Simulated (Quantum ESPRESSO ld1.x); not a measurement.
The run below uses ld1.x (Quantum ESPRESSO 7.5).

```
 &input
    zed=97.0,
    iswitch=1,
    rel=1,
    lsd=1,
    dft='PZ',
    config='[Ar] 3d10 4s2 4p5.75 4d10 4f1 5f0.25 5s0 5p0 5d0 6f0',
    verbosity='high',
    prefix='ld1',
    max_out_wfc=37,
    file_charge='ld1.rho',
 /
```

It prints:

```
     Program LD1 v.7.5 starts

     --------------------------- All-electron run ----------------------------

     scalar relativistic calculation

     atomic number is 97.00
     dft =PZ   lsd =1 sic =0 latt =0  beta=0.20 tr2=1.0E-14
     Exchange-correlation= PZ
                           (   1   1   0   0   0   0   0)
     mesh =2149 r(mesh) = 100.41273 a.u. xmin = -8.00 dx = 0.00800
     1 Ry =  13.60569312 eV, c = 137.03599908

     n l     nl                  e(Ry)          e(Ha)          e(eV)
     1 0     1S 1( 1.00)   -9900.276237773   -4950.138118887-134700.1203240
     2 0     2S 1( 1.00)   -2033.523198705   -1016.761599352 -27667.4926001
     2 1     2P 1( 3.00)   -1687.222318017    -843.611159008 -22955.8290892
     3 0     3S 1( 1.00)    -651.805743415    -325.902871708  -8868.2689207
     3 1     3P 1( 3.00)    -556.485163070    -278.242581535  -7571.3663562
     3 2     3D 1( 5.00)    -482.100123820    -241.050061910  -6559.3063393
     4 0     4S 1( 1.00)    -283.817244152    -141.908622076  -3861.5303269
     4 1     4P 1( 3.00)    -250.085717909    -125.042858954  -3402.5895323
     4 2     4D 1( 5.00)    -220.846350561    -110.423175280  -3004.7676731
     4 3     4F 1( 1.00)    -194.465549248     -97.232774624  -2645.8385861
     5 3     5F 1( 0.25)    -116.755662237     -58.377831118  -1588.5417108
     5 0     5S 1( 0.00)    -156.661276823     -78.330638412  -2131.4852567
     5 1     5P 1( 0.00)    -142.040291805     -71.020145903  -1932.5566214
     5 2     5D 1( 0.00)    -128.686190371     -64.343095186  -1750.8648154
     6 3     6F 1( 0.00)     -78.583504489     -39.291752245  -1069.1830466
     1 0     1S 2( 1.00)   -9900.248655968   -4950.124327984-134699.7450544
     2 0     2S 2( 1.00)   -2033.496131524   -1016.748065762 -27667.1243323
     2 1     2P 2( 3.00)   -1687.190381833    -843.595190917 -22955.3945753
     3 0     3S 2( 1.00)    -651.623110766    -325.811555383  -8865.7840769
     3 1     3P 2( 3.00)    -556.290349183    -278.145174592  -7568.7157783
     3 2     3D 2( 5.00)    -481.941571084    -240.970785542  -6557.1491194
     4 0     4S 2( 1.00)    -283.555423692    -141.777711846  -3857.9680781
     4 1     4P 2( 2.75)    -249.838129788    -124.919064894  -3399.2209243
     4 2     4D 2( 5.00)    -220.599423483    -110.299711741  -3001.4080590
     4 3     4F 2( 0.00)    -194.185345111     -97.092672555  -2642.0262146
     5 3     5F 2( 0.00)    -116.516349740     -58.258174870  -1585.2856984
     5 0     5S 2( 0.00)    -156.430099902     -78.215049951  -2128.3399345
     5 1     5P 2( 0.00)    -141.801070486     -70.900535243  -1929.3018495
     5 2     5D 2( 0.00)    -128.444432904     -64.222216452  -1747.5755374
     6 3     6F 2( 0.00)     -78.422941691     -39.211470846  -1066.9984785

     final scf error:  7.3E-15 reached in  35 iterations

     Etot =  -60689.976099 Ry,  -30344.988050 Ha, -825729.190449 eV
     Total magnetization:    1.50 Bohr mag.

     Ekin =   73962.522749 Ry,   36981.261375 Ha, 1006311.387130 eV
     Encl = -146914.342161 Ry,  -73457.171080 Ha,-1998871.454807 eV
     Eh   =   13066.887806 Ry,    6533.443903 Ha,  177784.065560 eV
     Exc  =    -805.044494 Ry,    -402.522247 Ha,  -10953.188333 eV

     normalization and overlap integrals

     s(1S/1S) =  1.000000  <r> =   0.0126  <r2> =    0.0002  r(max) =   0.0074
     s(1S/2S) = -0.062068
     s(1S/3S) = -0.027161
     s(1S/4S) = -0.014802
     s(1S/5S) = -0.009293
     s(2S/2S) =  1.000000  <r> =   0.0528  <r2> =    0.0033  r(max) =   0.0442
     s(2S/3S) = -0.018091
     s(2S/4S) = -0.009343
     s(2S/5S) = -0.005771
     s(2P/2P) =  1.000000  <r> =   0.0500  <r2> =    0.0031  r(max) =   0.0386
     s(2P/3P) = -0.013400
     s(2P/4P) = -0.006736
     s(2P/5P) = -0.004179
     s(3S/3S) =  1.000000  <r> =   0.1356  <r2> =    0.0211  r(max) =   0.1261
     s(3S/4S) = -0.007016
     s(3S/5S) = -0.004103
     s(3P/3P) =  1.000000  <r> =   0.1408  <r2> =    0.0230  r(max) =   0.1302
     s(3P/4P) = -0.005811
     s(3P/5P) = -0.003398
     s(3D/3D) =  1.000000  <r> =   0.1282  <r2> =    0.0191  r(max) =   0.1066
     s(3D/4D) = -0.004359
     s(3D/5D) = -0.002455
     s(4S/4S) =  1.000000  <r> =   0.2779  <r2> =    0.0870  r(max) =   0.2718
     s(4S/5S) = -0.003254
     s(4P/4P) =  1.000000  <r> =   0.2956  <r2> =    0.0990  r(max) =   0.2898
     s(4P/5P) = -0.002824
     s(4D/4D) =  1.000000  <r> =   0.2961  <r2> =    0.1004  r(max) =   0.2852
     s(4D/5D) = -0.002360
     s(4F/4F) =  1.000000  <r> =   0.2729  <r2> =    0.0843  r(max) =   0.2353
     s(4F/5F) = -0.001712
     s(4F/6F) = -0.001025
     s(5F/5F) =  1.000000  <r> =   0.5288  <r2> =    0.3180  r(max) =   0.5365
     s(5F/6F) = -0.001162
     s(5S/5S) =  1.000000  <r> =   0.4885  <r2> =    0.2665  r(max) =   0.4992
     s(5P/5P) =  1.000000  <r> =   0.5195  <r2> =    0.3025  r(max) =   0.5322
     s(5D/5D) =  1.000000  <r> =   0.5349  <r2> =    0.3232  r(max) =   0.5495
     s(6F/6F) =  1.000000  <r> =   0.8390  <r2> =    0.7980  r(max) =   0.9024
     s(1S/1S) =  1.000000  <r> =   0.0126  <r2> =    0.0002  r(max) =   0.0074
     s(1S/2S) = -0.062068
     s(1S/3S) = -0.027166
     s(1S/4S) = -0.014797
     s(1S/5S) = -0.009296
     s(2S/2S) =  1.000000  <r> =   0.0528  <r2> =    0.0033  r(max) =   0.0442
     s(2S/3S) = -0.018094
     s(2S/4S) = -0.009339
     s(2S/5S) = -0.005773
     s(2P/2P) =  1.000000  <r> =   0.0500  <r2> =    0.0031  r(max) =   0.0386
     s(2P/3P) = -0.013403
     s(2P/4P) = -0.006733
     s(2P/5P) = -0.004181
     s(3S/3S) =  1.000000  <r> =   0.1356  <r2> =    0.0211  r(max) =   0.1261
     s(3S/4S) = -0.007015
     s(3S/5S) = -0.004105
     s(3P/3P) =  1.000000  <r> =   0.1407  <r2> =    0.0230  r(max) =   0.1302
     s(3P/4P) = -0.005810
     s(3P/5P) = -0.003401
     s(3D/3D) =  1.000000  <r> =   0.1281  <r2> =    0.0191  r(max) =   0.1066
     s(3D/4D) = -0.004358
     s(3D/5D) = -0.002458
     s(4S/4S) =  1.000000  <r> =   0.2780  <r2> =    0.0870  r(max) =   0.2718
     s(4S/5S) = -0.003254
     s(4P/4P) =  1.000000  <r> =   0.2957  <r2> =    0.0990  r(max) =   0.2898
     s(4P/5P) = -0.002824
     s(4D/4D) =  1.000000  <r> =   0.2962  <r2> =    0.1004  r(max) =   0.2852
     s(4D/5D) = -0.002360
     s(4F/4F) =  1.000000  <r> =   0.2729  <r2> =    0.0843  r(max) =   0.2353
     s(4F/5F) = -0.001714
     s(4F/6F) = -0.001022
     s(5F/5F) =  1.000000  <r> =   0.5287  <r2> =    0.3179  r(max) =   0.5365
     s(5F/6F) = -0.001160
     s(5S/5S) =  1.000000  <r> =   0.4884  <r2> =    0.2664  r(max) =   0.4992
     s(5P/5P) =  1.000000  <r> =   0.5194  <r2> =    0.3024  r(max) =   0.5322
     s(5D/5D) =  1.000000  <r> =   0.5348  <r2> =    0.3231  r(max) =   0.5495
     s(6F/6F) =  1.000000  <r> =   0.8407  <r2> =    0.8010  r(max) =   0.9024

     ------------------------ End of All-electron run ------------------------
```

Run on one thread of a shared host, so times are rough (Intel(R) Xeon(R) Processor @ 2.60GHz): 1 s of CPU time, 1.1 s wall, 35 iterations on 2149 mesh points.
